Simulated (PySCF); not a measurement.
Isomers of C8H13PS, mass 172.048 u with the commonest isotopes. Method used: PBE0/pcSseg-1 in PySCF (dipole) on a GFN2-xTB geometry, gas phase. One conformer each, none proved a minimum here; rigid rotors.

Question: Order these by out-of-plane moment Σ m c² = (Ia + Ib − Ic)/2, smallest first.
A. `[CH2:1]=[CH:2][C:3]1=[CH:4][CH2:5][P:6]([CH2:7][S:8][CH3:9])[CH2:10]1` with C1–C2–C3–C4 177°, C5–P6–C7–S8 163°, P6–C7–S8–C9 64°, C3–C4–C5–P6 -13°, C4–C5–P6–C7 -81°, C5–P6–C10–C3 -16°, C2–C3–C10–P6 -169°
B. `[CH3:1][CH2:2][P@:3]1(=[S:4])[CH:5]=[CH:6][C@@H:7]([CH3:8])[CH:9]=[CH:10]1` with C1–C2–P3–S4 180°, C2–P3–C5–C6 -137°, C5–C6–C7–C8 -94°, C6–C7–C9–C10 -26°, C2–P3–C10–C9 137°
C. `[CH2:1]=[CH:2][C:3]1=[C:4]([CH3:5])[CH2:6][CH2:7][P@@:8]1([CH3:9])=[S:10]` with C1–C2–C3–C4 172°, C3–C4–C6–C7 -18°, C4–C6–C7–P8 23°, C6–C7–P8–C9 87°, C2–C3–P8–C7 -169°
D. `c1(C(C)(C)C)scpc1C`
E. `[CH2:1]=[CH:2][C@@H:3]1[CH2:4][CH2:5][P@:6]1(=[S:7])[CH:8]1[CH2:9][CH2:10]1` with C1–C2–C3–C4 -150°, C5–P6–C8–C9 122°, C2–C3–C4–C5 -140°, C3–C4–C5–P6 19°, C4–C5–P6–S7 -135°, P6–C8–C9–C10 106°
F. `[CH3:1][C:2]([CH3:3])([CH3:4])[PH:5][c:6]1[cH:7][cH:8][cH:9][s:10]1` with C2–P5–C6–C7 -92°
G. `[CH3:1][S:2][CH2:3][P:4]1[CH:5]=[CH:6][CH:7]([CH3:8])[CH:9]=[CH:10]1` with C1–S2–C3–P4 176°, S2–C3–P4–C5 171°, C3–P4–C5–C6 -134°, C5–C6–C7–C8 -82°, C6–C7–C9–C10 -39°, C3–P4–C10–C9 132°

Answer: D (57.13 u·Å²), G (62.55 u·Å²), A (68.90 u·Å²), C (98.62 u·Å²), F (105.17 u·Å²), B (109.54 u·Å²), E (178.56 u·Å²).

Question: Order these by radius of gyration √(Σ m r²/M), smallest first.
A. `[CH2:1]=[CH:2][C:3]1=[CH:4][CH2:5][P:6]([CH2:7][S:8][CH3:9])[CH2:10]1` with C1–C2–C3–C4 177°, C5–P6–C7–S8 163°, P6–C7–S8–C9 64°, C3–C4–C5–P6 -13°, C4–C5–P6–C7 -81°, C5–P6–C10–C3 -16°, C2–C3–C10–P6 -169°
B. `[CH3:1][S:2][CH2:3][P:4]1[CH:5]=[CH:6][CH:7]([CH3:8])[CH:9]=[CH:10]1` with C1–S2–C3–P4 176°, S2–C3–P4–C5 171°, C3–P4–C5–C6 -134°, C5–C6–C7–C8 -82°, C6–C7–C9–C10 -39°, C3–P4–C10–C9 132°
C. `[CH3:1][C:2]([CH3:3])([CH3:4])[PH:5][c:6]1[cH:7][cH:8][cH:9][s:10]1` with C2–P5–C6–C7 -92°
D. `[CH3:1][CH2:2][P@:3]1(=[S:4])[CH:5]=[CH:6][C@@H:7]([CH3:8])[CH:9]=[CH:10]1` with C1–C2–P3–S4 180°, C2–P3–C5–C6 -137°, C5–C6–C7–C8 -94°, C6–C7–C9–C10 -26°, C2–P3–C10–C9 137°

Answer: D (2.226 Å), C (2.362 Å), A (2.491 Å), B (2.617 Å).

Question: Order these by rotational constant A, largest first.
A. `[CH3:1][C:2]([CH3:3])([CH3:4])[PH:5][c:6]1[cH:7][cH:8][cH:9][s:10]1` with C2–P5–C6–C7 -92°
B. `[CH2:1]=[CH:2][C@@H:3]1[CH2:4][CH2:5][P@:6]1(=[S:7])[CH:8]1[CH2:9][CH2:10]1` with C1–C2–C3–C4 -150°, C5–P6–C8–C9 122°, C2–C3–C4–C5 -140°, C3–C4–C5–P6 19°, C4–C5–P6–S7 -135°, P6–C8–C9–C10 106°
C. `[CH3:1][S:2][CH2:3][P:4]1[CH:5]=[CH:6][CH:7]([CH3:8])[CH:9]=[CH:10]1` with C1–S2–C3–P4 176°, S2–C3–P4–C5 171°, C3–P4–C5–C6 -134°, C5–C6–C7–C8 -82°, C6–C7–C9–C10 -39°, C3–P4–C10–C9 132°
D. `[CH2:1]=[CH:2][C:3]1=[CH:4][CH2:5][P:6]([CH2:7][S:8][CH3:9])[CH2:10]1` with C1–C2–C3–C4 177°, C5–P6–C7–S8 163°, P6–C7–S8–C9 64°, C3–C4–C5–P6 -13°, C4–C5–P6–C7 -81°, C5–P6–C10–C3 -16°, C2–C3–C10–P6 -169°
E. `[CH3:1][CH2:2][P@:3]1(=[S:4])[CH:5]=[CH:6][C@@H:7]([CH3:8])[CH:9]=[CH:10]1` with C1–C2–P3–S4 180°, C2–P3–C5–C6 -137°, C5–C6–C7–C8 -94°, C6–C7–C9–C10 -26°, C2–P3–C10–C9 137°

Answer: C (2707 MHz), A (1979 MHz), D (1543 MHz), E (1330 MHz), B (1135 MHz).

```json
{"SMILES": "CC(C)(C)Pc1cccs1", "point group": "C1", "Ia (u·Å²)": "255.38", "Ib (u·Å²)": "809.47", "Ic (u·Å²)": "854.51", "κ": "-0.95", "μa (D)": "0.02", "μb (D)": "0.20", "μc (D)": "1.34"}
{"SMILES": "C=CC1=CCP(CSC)C1", "point group": "C1", "Ia (u·Å²)": "327.46", "Ib (u·Å²)": "808.77", "Ic (u·Å²)": "998.42", "κ": "-0.77", "μa (D)": "0.40", "μb (D)": "1.23", "μc (D)": "0.23"}
{"SMILES": "CC[P@]1(=S)C=C[C@@H](C)C=C1", "point group": "–", "Ia (u·Å²)": "379.93", "Ib (u·Å²)": "582.38", "Ic (u·Å²)": "743.22", "κ": "-0.42", "μa (D)": "1.31", "μb (D)": "4.75", "μc (D)": "0.00"}
{"SMILES": "C=CC1=C(C)CC[P@@]1(C)=S", "point group": "C1", "Ia (u·Å²)": "383.95", "Ib (u·Å²)": "579.02", "Ic (u·Å²)": "765.73", "κ": "-0.35", "μa (D)": "4.81", "μb (D)": "1.05", "μc (D)": "2.36"}
{"SMILES": "Cc1pcsc1C(C)(C)C", "point group": "C1", "Ia (u·Å²)": "331.69", "Ib (u·Å²)": "593.99", "Ic (u·Å²)": "811.43", "κ": "-0.49", "μa (D)": "2.09", "μb (D)": "0.09", "μc (D)": "0.02"}
{"SMILES": "CSCP1C=CC(C)C=C1", "point group": "C1", "Ia (u·Å²)": "186.69", "Ib (u·Å²)": "1053.84", "Ic (u·Å²)": "1115.43", "κ": "-0.98", "μa (D)": "0.28", "μb (D)": "1.29", "μc (D)": "1.99"}
{"SMILES": "C=C[C@@H]1CC[P@]1(=S)C1CC1", "point group": "C1", "Ia (u·Å²)": "445.23", "Ib (u·Å²)": "591.22", "Ic (u·Å²)": "679.33", "κ": "-0.43", "μa (D)": "2.19", "μb (D)": "1.35", "μc (D)": "3.38"}
```

Time and hardware: 7 timed runs behind this (PBE0/pcSseg-1 NMR shielding; inputs of 23 atoms) needed 60 s to 3 min of wall time each (median 2.5 min), on one thread of Arm Neoverse V1 or Arm Neoverse V2 (where recorded). Some hosts were shared with other jobs.
